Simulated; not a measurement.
Computed with CAM-B3LYP-D3(BJ)/def2-TZVP // PBE0-D3(BJ)/def2-SVP. Gas-phase values, no solvent. One relaxed conformer stands for a flexible species; it need not be the lowest.  In the def2 sets, heavy atoms carry core potentials.

Reference species (SMILES): `[CH3][Bi]([OH])[OH]` (O–Bi–O–H torsion 65°, O–Bi–O–H torsion -65°) (neutral, multiplicity 1).

```yaml
HOMO: -8.97 eV
LUMO: 0.15 eV
HOMO–LUMO gap: 9.11 eV
```

After one change: the HOMO goes up by 0.61 eV; the LUMO falls by 0.09 eV; the HOMO–LUMO gap decreases by 0.70 eV.

Problem. Name the change that produced these shifts. The new species is one of these.
A. `[OH][Bi]([OH])[C](F)(F)F` (H–O–Bi–O torsion 59°, O–Bi–O–H torsion -57°)
B. `C[C](C)(C)[Bi]([OH])[OH]`
C. `C=[CH][Bi]([OH])[OH]`
D. `[OH][Bi]([OH])[CH]1CCCC1`

Solution. D, `[OH][Bi]([OH])[CH]1CCCC1`
